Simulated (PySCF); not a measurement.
BCl2FH3N, neutral, multiplicity 1.

```xyz
8

B      0.2192    -0.2338     0.0000
F      1.4189    -0.8828     0.0000
Cl    -0.1161     0.7095    -1.5492
Cl    -0.1161     0.7095     1.5492
N     -0.9176    -1.4248     0.0000
H     -1.8565    -1.0148     0.0000
H     -0.8195    -2.0110    -0.8365
H     -0.8195    -2.0110     0.8365
```
Charge 0, spin multiplicity 1.

Geometry: TPSSh-D3(BJ)/def2-SVP.

Calculation: KT2/pcSseg-1 in PySCF. Non-relativistic, no solvent.

**Question.** Give the absolute GIAO shielding of each atom: isotropic value and principal components (ppm). (An estimate is asked for; the answer gives what the named calculation found.)

**Answer.** 
| atom | σ(iso) | σ11 | σ22 | σ33 | span |
|---|---|---|---|---|---|
| B1 | 95.4 | 77.5 | 102.0 | 106.6 | 29.0 |
| F2 | 285.9 | 249.2 | 291.4 | 317.2 | 68.0 |
| Cl3 | 853.8 | 752.9 | 783.4 | 1025.2 | 272.3 |
| Cl4 | 853.8 | 752.9 | 783.4 | 1025.2 | 272.3 |
| N5 | 185.5 | 165.7 | 176.2 | 214.7 | 49.1 |
| H6 | 28.3 | 24.5 | 25.8 | 34.7 | 10.3 |
| H7 | 28.3 | 23.1 | 25.3 | 36.5 | 13.5 |
| H8 | 28.3 | 23.1 | 25.3 | 36.5 | 13.5 |
